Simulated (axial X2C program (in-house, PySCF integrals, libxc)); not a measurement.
# Low determinants of Cf

Computed with an axial X2C code built on PySCF integrals, basis dyall-v3z (cores contracted in-house), spin-free (one-electron X2C) and two-component (2c, atomic mean-field Coulomb and Gaunt terms). Energies in eV from the lowest row of each column (rows without correlated energies are left out; n/a marks j-coupled starts, which PBE0 does not hold); electrons by l are Mulliken totals of the Hartree–Fock solution, and PBE0 can relax to another configuration under the same block occupation. Coupled cluster uses truncated natural virtuals with an MP2 remainder. Frozen shells in the correlated columns: 5 s, 4 p, 3 d, 1 f.

The low spin-free determinants:

```json
{"electrons by l": "s14 p30 d30 f24", "M_S, M_L": "2, 5", "HF": "0.00", "MP2": "0.00", "PBE0": "0.05"}
{"electrons by l": "s14 p30 d30 f24", "M_S, M_L": "2, 6", "HF": "0.05", "MP2": "0.02", "PBE0": "0.27"}
{"electrons by l": "s14 p30 d30 f24", "M_S, M_L": "2, 3", "HF": "0.36", "MP2": "0.26", "PBE0": "0.00"}
{"electrons by l": "s14 p30 d30 f24", "M_S, M_L": "2, 0", "HF": "0.89", "MP2": "0.65", "PBE0": "0.21"}
{"electrons by l": "s14 p30 d30 f24", "M_S, M_L": "2, 1", "HF": "1.00", "MP2": "0.71", "PBE0": "0.30"}
{"electrons by l": "s14 p30 d30 f24", "M_S, M_L": "2, 4", "HF": "1.06", "MP2": "0.75", "PBE0": "0.52"}
{"electrons by l": "s14 p30 d30 f24", "M_S, M_L": "2, 4", "HF": "1.25", "MP2": "0.89", "PBE0": "0.58"}
{"electrons by l": "s14 p30 d30 f24", "M_S, M_L": "2, 2", "HF": "1.27", "MP2": "0.95", "PBE0": "0.64"}
```

And the two-component ones:

```tsv
electrons by l	2M_J	HF	MP2	PBE0
s14 p30 d30 f24	16	0.00	0.00	0.05
s14 p30 d30 f24	14	0.04	0.06	0.00
s14 p30 d30 f24	10	0.59	0.48	0.25
s14 p30 d30 f24	12	1.37	1.05	0.66
s14 p30 d30 f24	12	1.50	1.13	0.72
s14 p30 d30 f24	4	1.46	1.13	0.78
s14 p30 d30 f24	6	1.78	1.44	0.94
s14 p30 d30 f24	0	1.98	1.49	1.13
```

Tabulated ground level (NIST Atomic Spectra Database): J = 8; in such heavy atoms levels mix terms and configurations.

Spin-free rows of one term, and 2c rows of one J level, should be degenerate; broken spherical symmetry, the missing current term of PBE0 and determinants that mix terms or J levels spread them. The search is wide but not exhaustive and can miss a configuration; gaps between s and d configurations can be off by some tenths of an eV with this basis and core.

The run took 5.1 min on 1 thread of Arm Neoverse N1 (shared host).
